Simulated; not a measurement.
Input:

Input:
```yaml
crystal:
  periodic: [false, false, false]
  atoms:
    - {symbol: Al, position_ang: [0.00000000, 0.00000000, 0.00000000]}
    - {symbol: F, position_ang: [-0.00000000, -0.00000000, -1.59181975]}
    - {symbol: F, position_ang: [0.00000000, 0.00000000, 1.59181975]}
basis:
  gaussian:
    orbitals: def2-TZVP
hamiltonian:
  xc: {name: r2SCAN}
total_charge: 1
relax: {f_tol: 0.003, max_steps: 100}
```

Task: Predict the final energy.

Result: -441.89683 Eh (r2SCAN/def2-TZVP). The basis has 99 functions.
